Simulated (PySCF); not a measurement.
**Cost of response and excited-state runs on `F[C@@H]1C=C[C@@H]2C[C@]12Cl`, C₆H₆ClF**

Molfile (atoms numbered from 1):
```
C6H6ClF
     RDKit          3D

 14 15  0  0  0  0  0  0  0  0999 V2000
    0.6678   -1.4235    1.6429 F   0  0  0  0  0  0  0  0  0  0  0  0
    0.7695   -1.0298    0.3227 C   0  0  2  0  0  0  0  0  0  0  0  0
    1.5115    0.2793    0.2030 C   0  0  0  0  0  0  0  0  0  0  0  0
    0.7806    1.2155   -0.3867 C   0  0  0  0  0  0  0  0  0  0  0  0
   -0.5735    0.7190   -0.7275 C   0  0  2  0  0  0  0  0  0  0  0  0
   -1.4153    0.2995    0.4553 C   0  0  0  0  0  0  0  0  0  0  0  0
   -0.5961   -0.7187   -0.2709 C   0  0  2  0  0  0  0  0  0  0  0  0
   -1.3759   -1.9852   -1.1905 Cl  0  0  0  0  0  0  0  0  0  0  0  0
    1.2751   -1.8543   -0.1962 H   0  0  0  0  0  0  0  0  0  0  0  0
    2.5083    0.3782    0.5919 H   0  0  0  0  0  0  0  0  0  0  0  0
    1.0920    2.2222   -0.6016 H   0  0  0  0  0  0  0  0  0  0  0  0
   -1.0611    1.0521   -1.6297 H   0  0  0  0  0  0  0  0  0  0  0  0
   -1.0988    0.5810    1.4487 H   0  0  0  0  0  0  0  0  0  0  0  0
   -2.4847    0.2642    0.3165 H   0  0  0  0  0  0  0  0  0  0  0  0
  1  2  1  0
  2  3  1  0
  3  4  2  0
  4  5  1  0
  5  6  1  0
  6  7  1  0
  7  8  1  6
  7  2  1  0
  7  5  1  0
  2  9  1  6
  3 10  1  0
  4 11  1  0
  5 12  1  6
  6 13  1  0
  6 14  1  0
M  END
```

PySCF with density fitting, on 1 thread of an Arm Neoverse V2, shared host. Command: `OMP_NUM_THREADS=1 python excited_run.py task.json out`

Question: How long does each of these runs take, and how much memory?
- circular dichroism and optical rotation, wB97X-D/aug-cc-pVDZ; 8 states; writes grids
- excited states, CAM-B3LYP/aug-cc-pVDZ; Tamm-Dancoff; spin-orbit couplings; 5 states; 4 triplets; quadratic response for 4 states; writes grids

Answer: 
| run | level | basis functions | wall time | peak memory (GiB) |
| --- | --- | --- | --- | --- |
| circular dichroism and optical rotation | wB97X-D/aug-cc-pVDZ | 242 | 110 s | 1.1 |
| excited states | CAM-B3LYP/aug-cc-pVDZ | 242 | 62 s | 0.99 |

Times from a shared host are rough.
